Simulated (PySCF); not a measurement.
SZn, singlet, at a GFN2-xTB geometry (such geometries of metal compounds can be far from the true shape); PBE/6-31G*, IEF-PCM(methanol) (PySCF).

Here is a job for PySCF.
```python
from pyscf import gto, scf, dft, solvent

mol = gto.M(
    atom='''
Zn   -0.000000   -0.000000   -0.715183
S     0.000000    0.000000    1.340968
''',
    basis='6-31g*',
    charge=0,
    spin=0,
    verbose=4,
)

mf = dft.RKS(mol)
mf.xc = 'pbe'
mf = mf.PCM()
mf.with_solvent.method = 'IEF-PCM'
mf.with_solvent.eps = 32.613
mf.kernel()
```

What the program printed (banner, timings and long lists left out):

```
PySCF version 2.14.0

[INPUT] verbose = 4
[INPUT] num. atoms = 2
[INPUT] num. electrons = 46
[INPUT] charge = 0
[INPUT] spin (= nelec alpha-beta = 2S) = 0
[INPUT] symmetry False subgroup None
[INPUT] Mole.unit = angstrom
[INPUT] Symbol           X                Y                Z      unit          X                Y                Z       unit  Magmom
[INPUT]  1 Zn     0.000000000000   0.000000000000  -0.715183000000 AA    0.000000000000   0.000000000000  -1.351499998945 Bohr   0.0
[INPUT]  2 S      0.000000000000   0.000000000000   1.340968000000 AA    0.000000000000   0.000000000000   2.534062261806 Bohr   0.0

nuclear repulsion = 123.534244927342
number of shells = 20
number of NR pGTOs = 148
number of NR cGTOs = 52
basis = 6-31g*
ecp = {}

******** <class 'pyscf.solvent._attach_solvent.PCMRKS'> ********
method = PCMRKS
initial guess = minao
damping factor = 0
level_shift factor = 0
DIIS = <class 'pyscf.scf.diis.CDIIS'>
diis_start_cycle = 1
diis_space = 8
diis_damp = 0
SCF conv_tol = 1e-09
SCF conv_tol_grad = None
SCF max_cycles = 50
direct_scf = True
direct_scf_tol = 1e-13
XC library pyscf.dft.libxc version 7.1.2
    S. Lehtola, C. Steigemann, M. J. T. Oliveira, and M. A. L. Marques,  SoftwareX 7, 1–5 (2018)
XC functionals = pbe
    J. P. Perdew, K. Burke, and M. Ernzerhof,  Phys. Rev. Lett. 77, 3865 (1996)
    J. P. Perdew, K. Burke, and M. Ernzerhof,  Phys. Rev. Lett. 78, 1396 (1997)
    J. P. Perdew, K. Burke, and M. Ernzerhof,  Phys. Rev. Lett. 77, 3865 (1996)
    J. P. Perdew, K. Burke, and M. Ernzerhof,  Phys. Rev. Lett. 78, 1396 (1997)
radial grids:
    Treutler-Ahlrichs [JCP 102, 346 (1995); DOI:10.1063/1.469408] (M4) radial grids

becke partition: Becke, JCP 88, 2547 (1988); DOI:10.1063/1.454033
pruning grids: <function nwchem_prune>
grids dens level: 3
symmetrized grids: False
atomic radii adjust function: <function treutler_atomic_radii_adjust>
small_rho_cutoff = 0
******** <class 'pyscf.solvent.pcm.PCM'> (In testing) ********

WARN: PCM is an experimental feature. It is still in testing.
Features and APIs may be changed in the future.

lebedev_order = 29 (302 grids per sphere)
eps = 32.613
frozen = False
Set gradient conv threshold to 3.16228e-05
Initial guess from minao.
tot grids = 39520
PCM E_diel = -0.00451823807284991
Solvent Energy = -0.00451823807284991
init E= -2176.50239331517
  HOMO = -0.243134461332878  LUMO = -0.108564118033404  gap/eV = 3.66185
PCM E_diel = -0.173975681798705
Solvent Energy = -0.173975681798705
cycle= 1 E= -2176.6848283168  delta_E= -0.182  |g|= 0.583  |ddm|= 1.68
  HOMO = -0.0713855057207571  LUMO = -0.0468631254452494  gap/eV = 0.66729
PCM E_diel = -0.0338709681418705
Solvent Energy = -0.0338709681418705
cycle= 2 E= -2176.12398634626  delta_E= 0.561  |g|= 1.32  |ddm|= 2.31
  HOMO = -0.188468487749331  LUMO = -0.10136988996162  gap/eV = 2.37007
PCM E_diel = -0.103699686782757
Solvent Energy = -0.103699686782757
cycle= 3 E= -2176.79872650608  delta_E= -0.675  |g|= 0.0714  |ddm|= 1.72
  HOMO = -0.17086609845118  LUMO = -0.094583687298436  gap/eV = 2.07575
PCM E_diel = -0.0871432520764782
Solvent Energy = -0.0871432520764782
cycle= 4 E= -2176.79886597583  delta_E= -0.000139  |g|= 0.0909  |ddm|= 0.174
  HOMO = -0.177811595852177  LUMO = -0.0977584300540943  gap/eV = 2.17836
PCM E_diel = -0.0936187918394305
Solvent Energy = -0.0936187918394305
cycle= 5 E= -2176.8004060104  delta_E= -0.00154  |g|= 0.0029  |ddm|= 0.0826
  HOMO = -0.177953337766831  LUMO = -0.09785266019842  gap/eV = 2.17965
PCM E_diel = -0.0939392131230304
Solvent Energy = -0.0939392131230304
cycle= 6 E= -2176.80040815936  delta_E= -2.15e-06  |g|= 0.00107  |ddm|= 0.00408
  HOMO = -0.178017685028701  LUMO = -0.0979060928330515  gap/eV = 2.17995
PCM E_diel = -0.0938688466378259
Solvent Energy = -0.0938688466378259
cycle= 7 E= -2176.80040845978  delta_E= -3e-07  |g|= 0.000114  |ddm|= 0.00145
  HOMO = -0.178035731890686  LUMO = -0.0979162166594172  gap/eV = 2.18016
PCM E_diel = -0.0938760990785439
Solvent Energy = -0.0938760990785439
cycle= 8 E= -2176.80040846327  delta_E= -3.49e-09  |g|= 4.28e-06  |ddm|= 0.000142
  HOMO = -0.178035481437655  LUMO = -0.0979163039445581  gap/eV = 2.18015
PCM E_diel = -0.0938759196000089
Solvent Energy = -0.0938759196000089
cycle= 9 E= -2176.80040846328  delta_E= -1.46e-11  |g|= 1.19e-06  |ddm|= 1.37e-05
  HOMO = -0.178035550799367  LUMO = -0.0979164147817713  gap/eV = 2.18015
PCM E_diel = -0.0938757115958884
Solvent Energy = -0.0938757115958884
Extra cycle  E= -2176.80040846328  delta_E= 9.09e-13  |g|= 2.14e-06  |ddm|= 2.48e-06
converged SCF energy = -2176.80040846328
```
